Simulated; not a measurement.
Ac57+, configuration [Ar] 3d10 4s2 4p2.

All-electron calculation, scalar-relativistic Kohn-Sham, PBEsol, spin-polarised, spherical densities, finite nucleus; open shells are filled with parallel spins first (spin-orbit coupling, left out, can overturn this in heavy ions); Fermi nuclear charge, rms radius 5.6697 fm. Program: a radial shooting solver on a logarithmic mesh with Libxc functionals.

Energy parts (eV):
total: -627479.44
kinetic: 738000.53
electron-nucleus: -1463515.04
Hartree: 106423.86
exchange-correlation: -8388.79

Orbitals (lengths in bohr, moments of r in powers of bohr):
orbital	occ.	eigenvalue (eV)	<r^2>
1s up	1	-110281.1	0.0002874
1s down	1	-110278.2	0.0002874
2s up	1	-23027.14	0.004297
2s down	1	-23025.45	0.004297
2p up	3	-19881.41	0.003772
2p down	3	-19878.96	0.003772
3s up	1	-8044.503	0.02669
3s down	1	-8041.876	0.02667
3p up	3	-7154.040	0.02793
3p down	3	-7151.046	0.02790
3d up	5	-6374.328	0.02285
3d down	5	-6371.595	0.02282
4s up	1	-3937.606	0.1026
4s down	1	-3923.190	0.1026
4p up	2	-3601.773	0.1112
4p down	0	-3587.262	0.1112

The highest occupied level is 4p up at -3601.8 eV. Spin moment in Bohr magnetons: 2. The spin density at the nucleus is -130.05 e/bohr^3 (1s -83.24, 2s 21.56, 3s -1.29, 4s -67.08). Summed over all electrons, <r^2> = 0.9086 bohr^2, which gives a Langevin (diamagnetic) susceptibility term of -0.72 x 10^-6 cm^3/mol. For comparison, the ionisation energy in NIST's Atomic Spectra Database is 3811 eV (theoretical). In exact Kohn-Sham theory the highest level is minus the ionisation energy, but local and semilocal functionals leave it too shallow, through self-interaction and a potential that decays too fast; potentials with the right tail come closer. The density falls to 0.001 e/bohr^3 at r = 0.78 bohr. The electron density at the nucleus is 5.312e+06 e/bohr^3 (large components only).

Cost: the calculation behind this took 0.15 s (wall time) on one thread (processor not recorded).
